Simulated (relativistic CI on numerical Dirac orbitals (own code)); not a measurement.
## Fl XXXIV: q coefficients and field-shift factors

Computed by Dirac-Coulomb-Breit CI, separate exchange-only KLI orbitals for each configuration, derivatives by finite differences, unscaled Slater integrals, QED left out (own radial code, finite nucleus).

Configuration list (outside the closed core [Xe] 4f14): 5d¹⁰5f6s², 5d¹⁰5f²6s, 5d¹⁰5f6s6p, 5d¹⁰6s²6p, 5d⁹5f²6s². Double excitations out of closed p, d and f shells are left out; levels of such configurations are missing from the list, as are those of other unlisted configurations, and high levels can miss mixing partners.

With x = (α/α₀)² − 1 an excitation energy changes as ω = ω₀ + qx; K = 2q/ω₀ is the relative enhancement. Terms are leading LS components, so labels can repeat. The field-shift factor is F = δν/δ⟨r²⟩ for the transition from the lowest level.

Lowest level 5d¹⁰5f²6s ⁴H7/2.

```tsv
Level	ω₀ (cm⁻¹)	q (cm⁻¹)	K	F (GHz/fm²)
5d¹⁰5f²6s ⁴H9/2	10503	8778	1.67	-64.4
5d¹⁰5f²6s ⁴F3/2	20042	1732	0.173	1.68
5d¹⁰5f²6s ⁴F5/2	27954	7309	0.523	-46.4
5d¹⁰5f²6s ⁴P1/2	75926	8104	0.213	-8.97
5d¹⁰5f²6s ⁴H11/2	80820	69150	1.71	45.4
5d¹⁰5f²6s ⁴H9/2	84013	68220	1.62	30.9
5d¹⁰5f²6s ⁴F7/2	87486	64890	1.48	66.9
5d¹⁰5f²6s ²H9/2	96058	77700	1.62	-34.1
5d¹⁰5f²6s ⁴F5/2	97950	71400	1.46	-0.371
5d¹⁰5f²6s ²F7/2	101795	77710	1.53	-33.4
5d¹⁰5f²6s ²I13/2	115317	77000	1.34	52.1
5d¹⁰5f²6s ⁴P5/2	120431	72780	1.21	4.66
5d¹⁰5f²6s ⁴P3/2	121001	65670	1.09	56.4
```

At this charge transitions that keep the count of f electrons are usually good to a few per cent. Terms inside the open d or f shell come out 10 to 20 % too wide with unscaled integrals. Levels that differ in their count of f electrons can be misplaced by several ten thousand cm⁻¹, since the correlation energy of f electrons is missing or only estimated; rates across such gaps can be off by orders of magnitude.
